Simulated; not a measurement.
A set of 12 reactions (substitution), with CCSD(T)/CBS values in kJ/mol:

```json
{"reaction": "`[SiH3][SiH2]CS` + H–F → `FC[SiH2][SiH3]` + H₂S", "ΔE": "61.5"}
{"reaction": "`C[O][Ge][O]C` + `[OH][MgH]` → `C[O][MgH]` + `C[O][Ge][OH]`", "ΔE": "2.6"}
{"reaction": "`C#[C][GeH2][Cl]` + `FB[SeH]` → `C#C[Se]BF` + `[Cl][GeH3]`", "ΔE": "61.7"}
{"reaction": "`OC(=S)OC[SiH3]` + H–F → `FC[SiH3]` + `OC(O)=S`", "ΔE": "16.9"}
{"reaction": "`CC1(F)C=C1` + `CCCCO` → `CCCCOC` + `FC1C=C1`", "ΔE": "56.2"}
{"reaction": "`[CH3][Sn]([F])([F])[C]#N` + `Sc1ccccc1` → `CSc1ccccc1` + `N#[C][SnH]([F])[F]`", "ΔE": "55.7"}
{"reaction": "`[CH3][InH][Cl]` + `CO[SiH](N)Cl` → `CN[SiH](Cl)OC` + `[Cl][InH2]`", "ΔE": "72.5"}
{"reaction": "`C[SiH2]B(C)C` + `NBF` → `CNBF` + `CB(C)[SiH3]`", "ΔE": "71.8"}
{"reaction": "`C=C(F)[SiH3]` + `C=N` → `C=NC(=C)F` + SiH₄", "ΔE": "6.8"}
{"reaction": "`N#CCCO` + `BO` → `BOC#N` + `CCO`", "ΔE": "98.4"}
{"reaction": "`CCCS` + `O[SiH3]` → `[SiH3]OCS` + `CC`", "ΔE": "53.6"}
{"reaction": "`N[SiH2]CCl` + H–F → `FCCl` + `N[SiH3]`", "ΔE": "89.6"}
```

Program: an electronic-structure code. Geometries: PBE0-D4/def2-TZVP. ΔE: electronic, gas phase. CCSD(T)/CBS is the MP2 limit (def2-TZVPP, def2-QZVPP) plus CCSD(T) − MP2 in def2-TZVPP, frozen cores. This one scheme is used for every species. Functionals use def2-TZVPP. B3LYP here is the variant with VWN-RPA as its local correlation; programs differ in this. Elements past krypton have def2 core potentials. For Ge, In, Mg, Se, Sn outer-core shells are correlated without core-valence functions, which leaves a few kJ/mol of doubt a bond. Scalar relativity is left out up to krypton. Each species was taken in one conformer, which may not be the lowest.

Problem. Give the mean, mean absolute and largest difference (level minus CCSD(T)/CBS, kJ/mol) for: PBE-D4, r2SCAN-D4, B3LYP-D4, ωB97X-V, ωB97M-V, B2PLYP, PBE, r2SCAN, PBE0, B3LYP, HF/def2-TZVPP, HF/def2-QZVPP, MP2/def2-QZVPP, CCSD/CBS(def2). (An estimate is asked.)

Solution. Computed: 
```json
{"level": "PBE-D4", "mean": "-9.0", "mean absolute": "9.0", "largest": "-14.7"}
{"level": "r2SCAN-D4", "mean": "-7.9", "mean absolute": "8.0", "largest": "-15.7"}
{"level": "B3LYP-D4", "mean": "-9.2", "mean absolute": "9.2", "largest": "-16.2"}
{"level": "ωB97X-V", "mean": "-8.1", "mean absolute": "8.1", "largest": "-17.8"}
{"level": "ωB97M-V", "mean": "-5.4", "mean absolute": "5.4", "largest": "-12.9"}
{"level": "B2PLYP", "mean": "-7.0", "mean absolute": "7.0", "largest": "-16.5"}
{"level": "PBE", "mean": "-10.7", "mean absolute": "10.7", "largest": "-21.4"}
{"level": "r2SCAN", "mean": "-8.3", "mean absolute": "8.4", "largest": "-17.5"}
{"level": "PBE0", "mean": "-8.3", "mean absolute": "8.3", "largest": "-15.8"}
{"level": "B3LYP", "mean": "-12.0", "mean absolute": "12.0", "largest": "-26.5"}
{"level": "HF/def2-TZVPP", "mean": "-12.8", "mean absolute": "13.7", "largest": "-31.3"}
{"level": "HF/def2-QZVPP", "mean": "-12.9", "mean absolute": "13.5", "largest": "-31.0"}
{"level": "MP2/def2-QZVPP", "mean": "3.7", "mean absolute": "4.4", "largest": "11.5"}
{"level": "CCSD/CBS(def2)", "mean": "-0.7", "mean absolute": "1.5", "largest": "-3.6"}
```

The largest T1 diagnostic in the set is 0.016, for `OC(O)=S` (customary mark 0.02).

CCSD(T)/CBS is a level of theory with its own doubt, and the functionals carry their triple-zeta basis error, so these figures describe this set and don't rank the functionals.

Wall-clock times of runs on species here (2 to 18 atoms): PBE-D4/def2-TZVPP single point (46 runs), 0.2 to 10 s each on 2 to 4 threads, plus one NVIDIA H100 GPU for 5 of the runs; B3LYP-D4/def2-TZVPP single point (46 runs), 0.25 to 15 s each on 2 to 4 threads, plus one NVIDIA H100 GPU for 5 of the runs; wB97X-V/def2-TZVPP single point (46 runs), 0.4 to 14 s each on 2 to 4 threads, plus one NVIDIA H100 GPU for 5 of the runs; MP2/def2-QZVPP single point (33 runs), 3.2 to 39 s each on 2 to 4 threads, plus one NVIDIA H100 GPU for 6 of the runs; CCSD(T)/def2-QZVPP single point (13 runs), 0.75 s to 4.8 min each on 2 to 4 threads, plus one NVIDIA H100 GPU for 2 of the runs; PBE0-D4/def2-TZVP vibrational analysis (37 runs), 1.2 s to 3.7 min each on 2 to 4 threads, plus one NVIDIA H100 GPU for 2 of the runs. They ran on various AMD EPYC, Arm Neoverse and Intel Xeon processors (where recorded). Some hosts and some GPUs were shared, so the times are rough. The program was a development build.
